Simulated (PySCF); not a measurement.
Family: (BN)n rings. Gas-phase values, no solvent. Each species was relaxed from one start; no search for lower structures was made at this level. Multiplicities of some members were assumed.

These are PBE-D3(BJ)/def2-SVP // CAM-B3LYP-D3(BJ)/def2-SVP (PySCF 2.14.0) values and carry that method's errors. All candidates: neutral, multiplicity 1. Excitations are Tamm–Dancoff values on a coarser integration grid. The basis has no diffuse functions, so Rydberg states are missing or too high.

| Property | Value |
|---|---|
| HOMO–LUMO gap | 4.62 eV |
| S1 excitation (TDA) | 4.68 eV |
| HOMO | -6.66 eV |

Problem. Which member has these values?
A) cyclo-B12N12
B) cyclo-B9N9
C) cyclo-B10N10
D) cyclo-B8N8

Solution. B, cyclo-B9N9. The others give cyclo-B12N12: 3.99 eV, 4.01 eV, -6.38 eV; cyclo-B8N8: 4.11 eV, 4.15 eV, -6.45 eV; cyclo-B10N10: 4.03 eV, 4.06 eV, -6.41 eV
